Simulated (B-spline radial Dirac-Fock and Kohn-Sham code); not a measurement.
Level of theory: Dirac-Fock orbitals of the configuration average with a finite nucleus; a radial atomic solver.

Q: This computed X-ray form factor belongs to an atom or ion in its tabulated ground configuration. Which?

```
sin θ/λ (Å⁻¹)      f₀
          0.3  48.917
         0.35  47.007
          0.4  44.965
         0.45  42.843
          0.8  28.947
          1.1  21.444
          1.4  17.446
          2.5  10.128
            3   7.790
```

A: Yb¹⁵⁺, with 55 electrons in [Kr] 4d10 4f9. f₀ tends to the number of electrons as s goes to zero, which the first rows give only roughly, and the rate of fall reflects the nuclear charge, 70.

Q: This computed X-ray form factor belongs to an atom or ion in its tabulated ground configuration. Which?

```
sin θ/λ (Å⁻¹)      f₀
         0.05  39.969
          0.7  34.669
          0.9  31.845
            1  30.371
          1.1  28.896
          1.4  24.696
          1.8  20.133
          3.5  10.652
            6   5.222
```

A: Np⁵³⁺, with 40 electrons in [Kr] 4d4. f₀ tends to the number of electrons as s goes to zero, which the first rows give only roughly, and the rate of fall reflects the nuclear charge, 93.

Q: This computed X-ray form factor belongs to an atom or ion in its tabulated ground configuration. Which?

| sin θ/λ (Å⁻¹) | f₀ |
| --- | --- |
| 0.05 | 57.891 |
| 0.45 | 50.122 |
| 0.7 | 41.572 |
| 1 | 31.548 |
| 1.1 | 28.709 |
| 1.6 | 19.258 |
| 3 | 10.837 |
| 5 | 5.441 |
| 6 | 4.572 |

A: Po²⁶⁺, with 58 electrons in [Kr] 4d10 4f12. f₀ tends to the number of electrons as s goes to zero, which the first rows give only roughly, and the rate of fall reflects the nuclear charge, 84.

Q: This computed X-ray form factor belongs to an atom or ion in its tabulated ground configuration. Which?

```csv
sin θ/λ (Å⁻¹),f₀
0.25,39.431
0.4,38.570
0.5,37.803
0.9,33.586
1,32.348
1.4,27.266
1.6,24.876
2,20.780
4,10.738
```

A: Lr⁶³⁺, with 40 electrons in [Kr] 4d4. f₀ tends to the number of electrons as s goes to zero, which the first rows give only roughly, and the rate of fall reflects the nuclear charge, 103.
